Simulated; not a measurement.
Values are calculated unless marked as measured or tabulated.
Cl3+, 14 electrons, occupied as [He] 2s2 2p4 3s2 3p2 4p2 (not the ground configuration).

Level of theory: scalar-relativistic Kohn-Sham, PBE, spin-polarised, spherical densities, finite nucleus; open shells are filled with parallel spins first; Fermi nuclear charge, rms radius 3.3654 fm (a radial shooting solver on a logarithmic mesh with Libxc functionals).

Energy parts (eV):
| part | energy |
|---|---|
| total | -11981.932 |
| kinetic | 12042.683 |
| electron-nucleus | -27405.423 |
| Hartree | 4042.716 |
| exchange-correlation | -661.908 |

Orbitals (lengths in bohr, moments of r in powers of bohr; <r^-3> diverges for s and p1/2):
| orbital | occ. | eigenvalue (eV) | <r^-3> | <r^4> |
|---|---|---|---|---|
| 1s up | 1 | -2904.554 | - | 0.0003185 |
| 1s down | 1 | -2898.836 | - | 0.0003160 |
| 2s up | 1 | -370.3897 | - | 0.07884 |
| 2s down | 1 | -360.4987 | - | 0.08114 |
| 2p up | 3 | -315.3437 | 116.5 | 0.06391 |
| 2p down | 1 | -303.8057 | 114.4 | 0.06703 |
| 3s up | 1 | -83.4846 | - | 4.303 |
| 3s down | 1 | -78.2908 | - | 4.632 |
| 3p up | 2 | -68.4217 | 17.29 | 5.294 |
| 3p down | 0 | -63.3230 | 16.75 | 5.833 |
| 4p up | 2 | -24.2541 | 3.682 | 147.0 |

The highest occupied level is 4p up at -24.254 eV. The configuration is held as typed, so some empty levels lie below it. The electron density at the nucleus is 3656 e/bohr^3 (large components only). The spin density at the nucleus is -0.397 e/bohr^3 (1s -4.368, 2s 3.212, 3s 0.759).

Time and hardware: the calculation behind this took 0.16 s of wall time on one thread (processor not recorded).
